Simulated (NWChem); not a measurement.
System: AlH4O3F; SMILES of its parts O.[OH][Al]([OH])[F]

NWChem input:

```
start job
memory heap 200 mb stack 900 mb global 1100 mb
geometry units angstroms noautosym nocenter noautoz
  Al     0.007821     0.247231     0.115013
  F      1.390881    -0.094695     1.009097
  O     -0.218067     1.841922    -0.441633
  H      0.462627     2.514088    -0.403885
  O     -1.389267    -0.726570     0.395982
  H     -2.210309    -0.426099     0.784262
  O      0.435818    -1.029286    -1.323703
  H     -0.351962    -1.587454    -1.171194
  H      1.208312    -1.547505    -1.055723
end
basis spherical
  Al library def2-svp
  F library def2-svp
  O library def2-svp
  H library def2-svp
end
dft
  xc xcamb88 1.00 lyp 0.81 vwn_5 0.19 hfexch 1.00
  cam 0.33 cam_alpha 0.19 cam_beta 0.46
  iterations 150
end
property
  efieldgrad
end
task dft property
```

The geometry was optimised at PBE0/def2-SVP.

Vzz is the largest principal value of the second derivative of the potential at the nucleus (NWChem prints the opposite sign); η is the asymmetry. Non-relativistic.

Atoms are numbered as in the input.

**Question.** Predict the main results of this run. (CAM-B3LYP/def2-SVP.) Quantities: Vzz Al1 (a.u.); η Al1; Vzz O3 (a.u.); η O3; Vzz O5 (a.u.); η O5; Vzz O7 (a.u.); η O7.

**Answer.** Vzz Al1 (a.u.): 0.572
η Al1: 0.28
Vzz O3 (a.u.): 1.430
η O3: 0.22
Vzz O5 (a.u.): 1.418
η O5: 0.37
Vzz O7 (a.u.): -1.464
η O7: 0.79
